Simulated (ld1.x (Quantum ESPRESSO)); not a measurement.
**Scattering properties, PAW potential for Am**

| Item | Value |
| --- | --- |
| Element | Am |
| Generator | ld1.x (Quantum ESPRESSO) 7.5 |
| Type | PAW |
| Functional | LDA (PZ) |
| Relativity | scalar-relativistic |
| Frozen core | [Xe] 4f14 5d10 5f7 |
| Valence charge | 10 |
| Reference configuration | 6s2 6p6 6d0 7s2 7p0 |
| Partial waves | 6s (bound): rcut 2.05, rcutus 2.20 bohr; 7s (bound): rcut 2.05, rcutus 2.20 bohr; 6p (bound): rcut 2.45, rcutus 2.75 bohr; 7p (bound, empty): rcut 2.45, rcutus 2.75 bohr; 6d (bound, empty): rcut 2.10, rcutus 2.60 bohr; 6d channel at 0.2 Ry: rcut 2.10, rcutus 2.60 bohr |
| Local potential | all-electron potential smoothed inside 2.34 bohr (lloc = -1) |
| Core correction | a·sin(br)/r model core, default radius (ld1.x builds one for every PAW set, though the input has nlcc=.false.) |
| Augmentation charge | GAUSS, radius 2.10 bohr |

The phase is arctan(r·u′/u) with u = r·R(r), unwrapped; energies in Ry, scanned from -6 to 5 Ry. A pole is an energy at which the radial function vanishes at the test radius. The pseudo phase is shifted by a multiple of π to meet the all-electron one at the reference energy, and phase errors are pseudo minus all-electron; the curves can meet again beyond the range given. Levels narrower than the energy grid can be missing from the lists of poles.

```
channel  radius (bohr)  reference energy (Ry)  poles, all-electron  poles, pseudo  unbroken range about the reference energy with phases within 0.05 rad  phase error 1 Ry above the reference energy (rad)
      s           3.01                  -0.30          -3.71, 2.34    -3.71, 2.37                                                              below 4.9                                             +0.001
      p           3.01                  -0.07          -1.48, 4.18    -1.48, 4.05                                                        the whole range                                             -0.013
      d           3.01                  -0.10                 0.95           0.95                                                              below 3.0                                             -0.000
```

The ghost test of this file was not conclusive. Its overlap operator is not positive definite in a basis up to 400 Ry (lowest eigenvalue p -0.12), so the file is unfit for use: the generalised eigenproblem breaks down once the basis is large enough, and its test numbers describe a broken file.

Phases in the s channel:

| E (Ry) | all-electron | pseudo |
| --- | --- | --- |
| -6.00 | 1.420 | 1.420 |
| -5.74 | 1.416 | 1.416 |
| -5.48 | 1.411 | 1.411 |
| -5.22 | 1.405 | 1.405 |
| -4.96 | 1.398 | 1.398 |
| -4.70 | 1.389 | 1.389 |
| -4.44 | 1.377 | 1.377 |
| -4.18 | 1.355 | 1.355 |
| -3.92 | 1.271 | 1.271 |
| -3.66 | -1.650 | -1.649 |
| -3.40 | -1.734 | -1.734 |
| -3.14 | -1.760 | -1.760 |
| -2.88 | -1.778 | -1.778 |
| -2.62 | -1.796 | -1.796 |
| -2.36 | -1.815 | -1.815 |
| -2.10 | -1.838 | -1.837 |
| -1.84 | -1.865 | -1.865 |
| -1.58 | -1.900 | -1.900 |
| -1.32 | -1.947 | -1.947 |
| -1.06 | -2.014 | -2.014 |
| -0.80 | -2.117 | -2.117 |
| -0.54 | -2.294 | -2.294 |
| -0.28 | -2.636 | -2.636 |
| -0.02 | -3.252 | -3.252 |
| 0.24 | -3.871 | -3.870 |
| 0.50 | -4.215 | -4.214 |
| 0.76 | -4.394 | -4.393 |
| 1.02 | -4.499 | -4.498 |
| 1.28 | -4.568 | -4.567 |
| 1.54 | -4.617 | -4.616 |
| 1.80 | -4.655 | -4.653 |
| 2.06 | -4.685 | -4.683 |
| 2.32 | -4.711 | -4.708 |
| 2.58 | -4.734 | -4.730 |
| 2.84 | -4.755 | -4.751 |
| 3.10 | -4.775 | -4.770 |
| 3.36 | -4.796 | -4.790 |
| 3.62 | -4.818 | -4.809 |
| 3.88 | -4.842 | -4.831 |
| 4.14 | -4.870 | -4.854 |
| 4.40 | -4.904 | -4.882 |
| 4.66 | -4.947 | -4.915 |
| 4.92 | -5.007 | -4.957 |

The run behind this took 2.6 s (wall time) on one thread (processor not recorded).
